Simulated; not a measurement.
Re4+, 71 electrons, occupied as [Xe] 4f14 5d3. Calculated with a radial shooting solver on a logarithmic mesh with Libxc functionals: scalar-relativistic Kohn-Sham, r2SCAN, spin-polarised, spherical densities, finite nucleus; open shells are filled with parallel spins first (spin-orbit coupling, left out, can overturn this in heavy ions); meta-GGA in the generalised Kohn-Sham scheme; Fermi nuclear charge, rms radius 5.3698 fm.

Normalised radial functions P(r) = r R(r), r in bohr:

| r | 5p down |
|---|---|
| 0.002527 | 0.0088 |
| 0.002942 | 0.0113 |
| 0.003398 | 0.0143 |
| 0.003956 | 0.0184 |
| 0.004568 | 0.0232 |
| 0.005276 | 0.0292 |
| 0.006142 | 0.0371 |
| 0.007093 | 0.0464 |
| 0.008258 | 0.0584 |
| 0.009537 | 0.0722 |
| 0.0111 | 0.0896 |
| 0.01282 | 0.1090 |
| 0.01493 | 0.1325 |
| 0.01724 | 0.1573 |
| 0.02007 | 0.1854 |
| 0.02318 | 0.2124 |
| 0.02698 | 0.2389 |
| 0.03116 | 0.2591 |
| 0.03599 | 0.2703 |
| 0.04189 | 0.2673 |
| 0.04838 | 0.2450 |
| 0.05632 | 0.1961 |
| 0.06505 | 0.1231 |
| 0.07573 | 0.0196 |
| 0.08746 | -0.0963 |
| 0.1018 | -0.2218 |
| 0.1176 | -0.3221 |
| 0.1369 | -0.3805 |
| 0.1581 | -0.3666 |
| 0.1826 | -0.2715 |
| 0.2125 | -0.0879 |
| 0.2455 | 0.1364 |
| 0.2858 | 0.3714 |
| 0.33 | 0.5292 |
| 0.3842 | 0.5664 |
| 0.4437 | 0.4504 |
| 0.5165 | 0.1807 |
| 0.5965 | -0.1638 |
| 0.6945 | -0.5434 |
| 0.802 | -0.8441 |
| 0.9337 | -1.0386 |
| 1.078 | -1.0818 |
| 1.245 | -0.9989 |
| 1.45 | -0.8159 |
| 1.674 | -0.6037 |
| 1.949 | -0.3898 |
| 2.251 | -0.2281 |
| 2.621 | -0.1123 |
| 3.026 | -0.0493 |
| 3.523 | -0.0173 |
| 4.069 | -0.0052 |
| 4.737 | -0.0012 |
| 5.471 | -0.0002 |
| 6.369 | 0.0000 |
| 7.355 | 0.0000 |

5p down: eigenvalue -90.487 eV, 3 radial nodes at r = 0.0777, 0.225, 0.559 bohr, <r> = 1.18 bohr, 90 % of the charge inside 1.70 bohr.

Timing: the run behind this took 0.37 s of wall time on one thread (processor not recorded).
